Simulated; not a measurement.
Born–Oppenheimer molecular dynamics of BrH + H3N (6 atoms, charge 0, multiplicity 1). It starts from a relaxed structure.

All numbers below come from an electronic-structure code, RHF/def2-SVP.

| Quantity | Value |
| --- | --- |
| ensemble | NVE (velocity Verlet) |
| time step | 0.5 fs |
| steps asked | 500 |
| starting velocities drawn for | 500 K |
| masses | H 10 u |
| seed | 487578 |

First frame:

```xyz
6
Properties=species:S:1:pos:R:3
N -0.006 0.037 -0.732
H 0.399 0.898 -1.058
H 0.519 -0.718 -1.141
H -0.942 -0.014 -1.096
Br 0.021 -0.138 2.728
H 0.009 -0.066 1.299
```

Q: What does the run give?

A: All steps were run.

```yaml
steps_done: 500
time_covered: 250 fs
mean_temperature_over_the_second_half: 223 K
spread_of_the_potential_energy_over_the_second_half: 6.7 meV per atom
mean_potential_energy_of_the_second_half_above_the_start: 23.9 meV per atom
```

The conserved energy stayed within 0.041 meV per atom of its start (net change 0.027 meV per atom), so the integration is sound. The temperature averaged 0.45 of the 500 K drawn at the start: a run that starts near a minimum puts about half its kinetic energy into the potential. A run of 0.25 ps of so small a system gives no equilibrium averages.

Q: What happens to the structure?

A: The same pairs are bonded in the first frame and the last. Pairs count as bonded within 1.25 times the sum of covalent radii (0.12 Å more for H–H). The details hang on the random start.

Q: How do temperature and energy run in time?

A: 
```tsv
time (fs)	T (K)	potential energy less start (eV)	conserved less start (meV/atom)
0.0	500	0.000	0.00
8.0	294	0.107	0.03
16.0	223	0.144	0.03
24.0	224	0.143	0.03
32.0	250	0.129	0.02
40.0	205	0.153	0.01
48.0	88	0.213	0.04
56.0	216	0.147	0.02
64.0	228	0.141	0.02
72.0	258	0.125	0.02
80.0	272	0.118	0.01
88.0	234	0.138	0.03
96.0	359	0.073	0.02
104.0	365	0.070	0.01
112.0	203	0.154	0.03
120.0	203	0.154	0.03
128.0	302	0.102	0.02
136.0	130	0.191	0.03
144.0	94	0.210	0.01
152.0	160	0.176	0.02
160.0	212	0.149	0.02
168.0	200	0.155	0.01
176.0	124	0.195	0.03
184.0	338	0.084	0.00
192.0	312	0.098	0.02
200.0	246	0.132	0.04
208.0	293	0.107	0.02
216.0	254	0.127	0.02
224.0	344	0.081	0.01
232.0	228	0.141	0.02
240.0	120	0.197	0.04
248.0	213	0.149	0.01
```

The run took 6.6 min on 1 thread of Intel(R) Xeon(R) Platinum 8259CL CPU @ 2.50GHz (Skylake/Cascade Lake), with other jobs on the host, peak memory 0.13 GiB.
